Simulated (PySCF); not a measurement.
# Mass spectrum arithmetic for `C[Se@@](=O)CO[SiH3]`

Species: `C[Se@@](=O)CO[SiH3]`.

Calculated for natural abundance.

**Question.** Find the molar and monoisotopic masses of C2H8O2SeSi.

**Answer.** For C2H8O2SeSi, with standard atomic weights, 2 × 12.011 + 1 × 78.971 + 2 × 15.999 + 1 × 28.085 + 8 × 1.008 = 171.140 g/mol. From the most abundant isotopes (12C, 80Se, 16O, 28Si, 1H), 2 × 12.000000 + 1 × 79.916521 + 2 × 15.994915 + 1 × 27.976927 + 8 × 1.007825 = 171.9459 u.

**Question.** What cluster does the molecular ion M+• show when like nominal masses merge?

**Answer.** 
| nominal mass | m/z (centroid) | relative intensity |
| --- | --- | --- |
| 166 | 165.9513 | 1.8 |
| 167 | 166.9521 | 0.1 |
| 168 | 167.9480 | 18.6 |
| 169 | 168.9487 | 16.5 |
| 170 | 169.9462 | 48.9 |
| 171 | 170.9469 | 4.1 |
| 172 | 171.9453 | 100.0 |
| 173 | 172.9461 | 7.3 |
| 174 | 173.9451 | 21.1 |
| 175 | 174.9464 | 1.4 |
| 176 | 175.9434 | 0.7 |

Lines under 0.1 % of the tallest are left out. One electron mass, 0.00055 u, is taken off. Abundances used (%; other tables differ somewhat): 12C 98.93, 13C 1.07; 74Se 0.89, 76Se 9.37, 77Se 7.63, 78Se 23.77, 80Se 49.61, 82Se 8.73; 16O 99.757, 17O 0.038, 18O 0.205; 28Si 92.2297, 29Si 4.6832, 30Si 3.0872; 1H 99.9885, 2H 0.0115.

**Question.** What share of all molecules is the monoisotopic species?

**Answer.** 0.9893^2 × 0.4961 × 0.99757^2 × 0.922297 × 0.999885^8 = 44.52 %.

**Question.** Resolve the fine structure: one atom at a time replaced by a minor isotope.

**Answer.** Intensity in % of the monoisotopic species:

```json
{"isotope": "74Se", "mass shift (u)": "-5.99404", "m/z": "165.9513", "intensity (%)": "1.79"}
{"isotope": "76Se", "mass shift (u)": "-3.99731", "m/z": "167.9480", "intensity (%)": "18.89"}
{"isotope": "77Se", "mass shift (u)": "-2.99661", "m/z": "168.9487", "intensity (%)": "15.38"}
{"isotope": "78Se", "mass shift (u)": "-1.99921", "m/z": "169.9461", "intensity (%)": "47.91"}
{"isotope": "29Si", "mass shift (u)": "+0.99957", "m/z": "172.9449", "intensity (%)": "5.08"}
{"isotope": "13C", "mass shift (u)": "+1.00335", "m/z": "172.9487", "intensity (%)": "2.16"}
{"isotope": "17O", "mass shift (u)": "+1.00422", "m/z": "172.9495", "intensity (%)": "0.08"}
{"isotope": "2H", "mass shift (u)": "+1.00628", "m/z": "172.9516", "intensity (%)": "0.09"}
{"isotope": "30Si", "mass shift (u)": "+1.99684", "m/z": "173.9422", "intensity (%)": "3.35"}
{"isotope": "82Se", "mass shift (u)": "+2.00018", "m/z": "173.9455", "intensity (%)": "17.60"}
{"isotope": "18O", "mass shift (u)": "+2.00425", "m/z": "173.9496", "intensity (%)": "0.41"}
```

Species under 0.02 % are left out.

**Question.** What resolving power m/Δm just matches the spacing of the species with one 30Si and with one 82Se?

**Answer.** They lie 0.00333 u apart at mass 173.94, so m/Δm is about 52000.

**Question.** Elemental analysis, calculated?

**Answer.** C 14.04 %, Se 46.14 %, O 18.70 %, Si 16.41 %, H 4.71 %.

**Question.** Count the protons, neutrons and electrons of the monoisotopic species, and give its exact less its nominal mass.

**Answer.** 84 protons, 88 neutrons and 84 electrons; 171.9459 − 172 = -0.0541 u.

The PBE0-D3(BJ)/def2-SVP geometry optimisation behind this (14 atoms in its input) lasted 4.8 min of wall time on one thread of Intel Xeon 6975P-C, with a peak memory of 0.59 GiB. The host was shared, so the time is rough.
